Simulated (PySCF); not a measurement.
Structure problem from calculated spectra and properties.

Elements present: C, Cl, H, N and Si. Monoisotopic mass: 249.9054 u.

| Property | Result |
| --- | --- |
| Triplet | lowest triplet excitation (Tamm–Dancoff): 5.64 eV [TDA wB97X-D/def2-SVPD] |
| Dipole | 11.82 D [wB97X-D/def2-SVPD] |
| UV, strongest line | among the 10 lowest singlet transitions: S5 at 6.41 eV (193 nm, f = 0.020) [TDDFT wB97X-D/def2-SVPD] |
| Rotational structure | rotational constants A, B, C: 0.581, 0.477, 0.392 GHz [PBE0-D3(BJ)/def2-SVP] |
| Polarisability | 142.3 au [wB97X-D/def2-SVPD] |
| NMR, other nuclei | isotropic shieldings of nuclei other than C and H, by class: 8 (2 N), 490 (1 Si), 612 (2 Cl), 646 (2 Cl) ppm [GIAO PBE0/pcSseg-1] |
| UV, first state | lowest singlet excitation: 5.83 eV (213 nm, f = 0.000) [TDDFT wB97X-D/def2-SVPD] |
| 1H NMR | chemical shifts (computed TMS as zero) by class: 2.19 (6 H) ppm [GIAO PBE0/pcSseg-1] |
| 13C NMR | chemical shifts (computed TMS as zero) by class: 113.6 (2 C), 1.4 (2 C) ppm [GIAO PBE0/pcSseg-1] |

Electronic properties: PySCF, gas phase, density fitting. Levels stand in brackets. Isolated species at its PBE0-D3(BJ)/def2-SVP geometry, gas phase. NMR values are class means; diastereotopic atoms form classes of their own.

Q: Which formula fits the mass and the elements?

A: C4H6Cl4N2Si (calculated 249.9054). No other formula that holds each of these elements comes within 0.0003 u with a fitting electron parity and a possible valence count.

Q: What is the compound? Reason from the data.

A: 4 carbons fall into 2 classes; from least to most shielded: carbon bonded to C and N (113.6 ppm, 2 C), carbon bonded to C and 3 H (1.4 ppm, 2 C). All hydrogens form one class (2.19 ppm): hydrogen on carbon. The other shieldings belong to: 8 ppm, nitrogen bonded to C and Si; 490 ppm, silicon bonded to 4 Cl and 2 N; 612 ppm, chlorine bonded to Si; 646 ppm, chlorine bonded to Si. By its constants the optimised geometry is an asymmetric top. Structure: cis-Si(NCMe)2Cl4, `CC#N->[Si](Cl)(Cl)(Cl)(Cl)<-N#CC`. The assignments are read from this structure; whether some other isomer fits the data as well wasn't checked.

Wall times with 17 atoms in the input: PBE0/pcSseg-1 NMR shielding, 36 s; TDDFT wB97X-D/def2-SVPD, 60 s; PBE0-D3(BJ)/def2-SVP geometry optimisation, 2.3 min. They ran on 2 threads of Intel Xeon 6975P-C. This isn't a like-for-like benchmark. The hosts were shared with other jobs, which can slow a run.
